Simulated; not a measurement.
`[CH3][Zr]12345678([F])([C@H]9[C@@H]1[C@@H]2[C@@H]3[C@H]94)[C@H]1[C@@H]5[C@@H]6[C@@H]7[C@H]18`, 26 atoms. The species carries charge 0 and has multiplicity 1. Correlated methods include outer-core shells of Zr, which these sets cover unevenly. Zr: def2 effective core potential. Hardware: A = 11 threads of an AMD EPYC 7R13 on a shared host; B = 11 threads of an AMD EPYC 7R13 on a shared host and a whole NVIDIA H100 80 GB. Correlated methods freeze the cores.

Q: How many basis functions does each run have, and how long does it take? RKS PBE0-D4/def2-SVP energy [A]; RKS PBE0-D4/def2-TZVP relaxation (23 steps) [B]; RKS ωB97M-V/def2-QZVPP energy [B]; RKS PBE0-D4/def2-QZVPP energy [B]; direct RPA on PBE orbitals/def2-TZVPP energy [B]; RHF-CCSD(T)/def2-SVP energy [B]; RKS PBE0-D4/def2-TZVPP energy [B]; RHF-CCSD(T)/def2-TZVPP energy [B]; RKS CAM-B3LYP-D4/def2-TZVPP energy [B]; RKS r2SCAN-D4/def2-TZVPP energy and forces [B]; RHF-MP2/def2-QZVPP energy [B]; RKS r2SCAN0-D4/def2-TZVPP energy [B]. (An estimate is asked.)

A: Computed: Other jobs shared the machine, so times are rough.

```json
{"level": "RKS PBE0-D4/def2-SVP", "job": "energy [A]", "functions": "264", "wall time": "4.1 s", "peak host memory (GiB)": "1.7"}
{"level": "direct RPA on PBE orbitals/def2-TZVPP", "job": "energy [B]", "functions": "610", "wall time": "8.5 s", "peak host memory (GiB)": "4.4"}
{"level": "RKS PBE0-D4/def2-QZVPP", "job": "energy [B]", "functions": "1155", "wall time": "10 s", "peak host memory (GiB)": "1.9"}
{"level": "RKS CAM-B3LYP-D4/def2-TZVPP", "job": "energy [B]", "functions": "610", "wall time": "11 s", "peak host memory (GiB)": "1.3"}
{"level": "RKS r2SCAN0-D4/def2-TZVPP", "job": "energy [B]", "functions": "610", "wall time": "11 s", "peak host memory (GiB)": "1.3"}
{"level": "RKS ωB97M-V/def2-QZVPP", "job": "energy [B]", "functions": "1155", "wall time": "12 s", "peak host memory (GiB)": "2.1"}
{"level": "RKS PBE0-D4/def2-TZVPP", "job": "energy [B]", "functions": "610", "wall time": "12 s", "peak host memory (GiB)": "1.2"}
{"level": "RKS r2SCAN-D4/def2-TZVPP", "job": "energy and forces [B]", "functions": "610", "wall time": "12 s", "peak host memory (GiB)": "1.3"}
{"level": "RHF-MP2/def2-QZVPP", "job": "energy [B]", "functions": "1155", "wall time": "12 s", "peak host memory (GiB)": "2.1"}
{"level": "RHF-CCSD(T)/def2-SVP", "job": "energy [B]", "functions": "264", "wall time": "13 s", "peak host memory (GiB)": "0.9"}
{"level": "RKS PBE0-D4/def2-TZVP", "job": "relaxation (23 steps) [B]", "functions": "490", "wall time": "70 s", "peak host memory (GiB)": "1.4"}
{"level": "RHF-CCSD(T)/def2-TZVPP", "job": "energy [B]", "functions": "610", "wall time": "110 s", "peak host memory (GiB)": "4.2"}
```
